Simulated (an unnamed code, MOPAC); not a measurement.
Ga7P7H20 nanodot, neutral singlet in the gas phase. 

Cartesian coordinates (Å):
```xyz
34

P     -2.0391     0.6143     0.6093
Ga    -0.7987    -0.7885     2.0499
Ga    -0.7962     2.0553    -0.7909
P      0.6014    -2.0327     0.6097
P      0.6018     0.6138    -2.0356
Ga     2.0402    -0.7914    -0.7948
Ga    -3.6202    -0.7358    -0.7290
P     -1.9742    -1.9703    -1.9716
Ga    -0.7295    -3.6183    -0.7426
Ga    -0.7265    -0.7435    -3.6191
P      0.7077     0.7072     3.2972
P      0.7099     3.2980     0.7097
Ga     2.2178     2.2132     2.2156
P      3.2943     0.7044     0.7047
H     -2.7909     1.4762     1.4721
H     -1.5920    -1.5775     3.1566
H     -1.5864     3.1652    -1.5786
H      1.4667    -2.7804     1.4727
H      1.4672     1.4752    -2.7849
H      3.1422    -1.5855    -1.5894
H     -4.3661     0.3139    -1.6472
H     -4.3466    -1.6588     0.3304
H     -2.8035    -2.7972    -2.7992
H      0.3349    -4.3356    -1.6672
H     -1.6441    -4.3723     0.3042
H      0.3407    -1.6703    -4.3297
H     -1.6394     0.2996    -4.3803
H     -0.0253     1.4948     4.2415
H      1.4945    -0.0345     4.2353
H     -0.0238     4.2409     1.4982
H      1.4982     4.2375    -0.0286
H      3.1281     3.1176     3.1222
H      4.2347    -0.0366     1.4894
H      4.2363     1.4900    -0.0334
```
Charge 0, spin multiplicity 1.

All levels are single points at this geometry (PBE-D3(BJ)/def2-SVP); Pople sets use spherical d functions. Orbital energies aren't observables, and empty levels follow the basis.

PM7 in MOPAC gives dipole (D) = 17.20.

### Question
Estimate the dipole (D) from each of these levels: PBE-D3(BJ)/def2-SVP in the unnamed code; PBE0-D3(BJ)/def2-SVP in the unnamed code; AM1 in MOPAC; PM3 in MOPAC; PM6 in MOPAC.

### Answer

| level | dipole (D) |
|---|---|
| PBE-D3(BJ)/def2-SVP in the unnamed code | 11.68 |
| PBE0-D3(BJ)/def2-SVP in the unnamed code | 12.27 |
| AM1 in MOPAC | 12.10 |
| PM3 in MOPAC | 20.26 |
| PM6 in MOPAC | 19.18 |
